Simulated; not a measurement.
Someone proposes this structure and relaxes it. Sn(OH)3 (intended: SMILES [OH][Sn]([OH])[OH]), all coordinates scaled by 1.25.

```xyz
7

Sn     0.3964     0.7637     0.5334
O      1.9937    -0.1026    -1.3606
H      2.7124    -1.0124    -1.0622
O     -0.1666    -1.3174     2.0238
H     -1.3215    -1.4172     2.3284
O     -1.8539     1.3742    -0.6598
H     -1.7604     1.7116    -1.8029
```
Charge 0, spin multiplicity 2.

Calculation: B3LYP (VWN5)-D3(BJ)/def2-TZVP with def2 ECPs, unrestricted.

After 13 energy evaluations the energy has fallen by 143.7 kcal/mol and the intended bonds are there. Against the start: Newly counted as bonds: Sn1–O2 (2.62 → 1.99 Å), Sn1–O4 (2.62 → 1.99 Å), Sn1–O6 (2.62 → 1.99 Å), O2–H3 (1.20 → 0.97 Å), O4–H5 (1.20 → 0.97 Å), O6–H7 (1.20 → 0.97 Å). The end point (C3): minimum.

Final geometry:
Bond lengths (Å): Sn1–O2 1.993, Sn1–O4 1.993, Sn1–O6 1.993, O2–H3 0.966, O4–H5 0.966, O6–H7 0.966; angles (°): O2–Sn1–O4 105.5, O2–Sn1–O6 105.5, O4–Sn1–O6 105.5, Sn1–O2–H3 112.7, Sn1–O4–H5 112.7, Sn1–O6–H7 112.7.

At the end point <S²> = 0.76. Spin–orbit coupling is left out, which matters for heavy atoms. Bonds are judged by distance (1.2 times the sum of covalent radii, 1.32 for bridging hydrogen, 1.5 where pieces are held stiffly; atoms across a flat four-ring of two O, N, S or halogen bridges, and doubly bridged s-block atoms, are not joined).
